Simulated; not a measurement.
Valence configurations of Bh3+ (all share [Rn]). Method: Dirac Kohn-Sham, PBE, spin-unpolarised, spherical densities, finite nucleus; open shells are shared between the two j in proportion to 2j + 1; Fermi nuclear charge, rms radius 5.97 fm (estimated from 0.836 A^(1/3) + 0.57 fm); computed with a radial shooting solver on a logarithmic mesh with Libxc functionals. Energies are relative to 5f14 6d4; eigenvalues in eV.

valence               E (eV)  e(5f5/2)  e(5f7/2)  e(6d3/2)  e(6d5/2)  e(7p1/2)
5f14 6d3 7s1          -0.047   -68.860   -64.761   -33.573   -31.344         -
5f14 6d4               0.000   -66.642   -62.549   -32.096   -29.953         -
5f14 6d3 7p1          10.215   -70.626   -66.524   -34.992   -32.707   -25.678
5f14 6d2 7s0.5 7p1.5  16.307   -73.794   -69.685   -37.181   -34.781   -26.937
5f13.5 6d4 7s0.5      17.426   -70.856   -66.695   -33.709   -31.422         -
5f14 6d2 7p2          21.705   -74.657   -70.547   -37.854   -35.426   -27.382
5f13 6d5              35.749   -72.839   -68.617   -33.811   -31.469         -
5f13 6d4 7s1          36.504   -75.137   -70.909   -35.346   -32.914         -
5f12.5 6d4 7s0.5 7p1  68.243   -81.238   -76.940   -38.446   -35.815   -26.953
5f11 6d4 7s1 7p2      154.26   -96.317   -91.811   -44.960   -41.830   -29.852

NIST lists [Rn] 5f14 6d4 as the ground configuration; this level of theory puts 5f14 6d3 7s1 lower, by 0.047 eV. The energies are those of spherical spin-averaged densities, not of single terms.

Timing: 10 timed runs behind this took 0.22 to 0.26 s of wall time each (median 0.24 s), on one thread (processor not recorded).
